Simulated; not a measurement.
Consider the substitution at a C–C bond: `OC(F)([SiH3])CF` + `[CH3][AlH][SH]` → `[CH3][AlH][S]CF` + `OC(F)[SiH3]`.

Calculated with an electronic-structure code (gas phase, PBE0-D4/def2-TZVP geometries, no zero-point term in ΔE). CCSD(T)/CBS is the MP2 limit (def2-TZVPP, def2-QZVPP) plus CCSD(T) − MP2 in def2-TZVPP, frozen cores. This one scheme is used for every species. Functionals use def2-TZVPP. Each species was taken in one conformer, which may not be the lowest.

Question: Is it downhill or uphill in electronic energy at CCSD(T)/CBS, and by how much? (Best estimate.)

Answer: The calculation gave: Uphill: ΔE = +39.5 kJ/mol.

Question: What do these levels give: ωB97X-V, B2PLYP, PBE, HF/def2-TZVPP, MP2/def2-QZVPP, MP2/CBS(def2)? (Best estimate.)

Answer: Computed: ωB97X-V 40.2, B2PLYP 35.6, PBE 30.0, HF/def2-TZVPP 40.1, MP2/def2-QZVPP 37.9, MP2/CBS(def2) 37.0 kJ/mol.

Largest T1 diagnostic among the species: 0.012.

From PBE to PBE0 (25 % exact exchange), in def2-TZVPP and without D4, ΔE moves by +4.7 kJ/mol.

Wall-clock times of runs on species here: PBE0-D4/def2-TZVP vibrational analysis (2 runs), 2.2 to 2.4 min each. They ran on 2 threads of Arm Neoverse V1 (where recorded). Some shared hosts; development build.
